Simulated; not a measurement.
Values are calculated unless marked as measured or tabulated.
Species: Cf46+. Configuration: [Kr] 4d10 4f6 (the NIST ground configuration). Code: a radial shooting solver on a logarithmic mesh with Libxc functionals. Model: scalar-relativistic Kohn-Sham, PBEsol, spin-polarised, spherical densities, finite nucleus; open shells are filled with parallel spins first (spin-orbit coupling, left out, can overturn this in heavy ions); Fermi nuclear charge, rms radius 5.84 fm (estimated from 0.836 A^(1/3) + 0.57 fm).

Normalised radial functions P(r) = r R(r), r in bohr:

| r | 4s down |
|---|---|
| 0.001921 | 0.5251 |
| 0.002753 | 0.6017 |
| 0.003914 | 0.6477 |
| 0.00561 | 0.6300 |
| 0.008042 | 0.4982 |
| 0.01153 | 0.2051 |
| 0.01652 | -0.2508 |
| 0.02368 | -0.7464 |
| 0.03394 | -0.9644 |
| 0.04865 | -0.5047 |
| 0.06973 | 0.6184 |
| 0.09995 | 1.3917 |
| 0.1433 | 0.4611 |
| 0.2037 | -1.5444 |
| 0.292 | -2.2233 |
| 0.4185 | -1.1019 |
| 0.5998 | -0.1930 |
| 0.8597 | -0.0088 |

4s down: eigenvalue -3574.6 eV, 3 radial nodes at r = 0.0137, 0.0580, 0.156 bohr, <r> = 0.279 bohr, 90 % of the charge inside 0.396 bohr.

Timing: the calculation behind this took 0.19 s of wall time on one thread (processor not recorded).
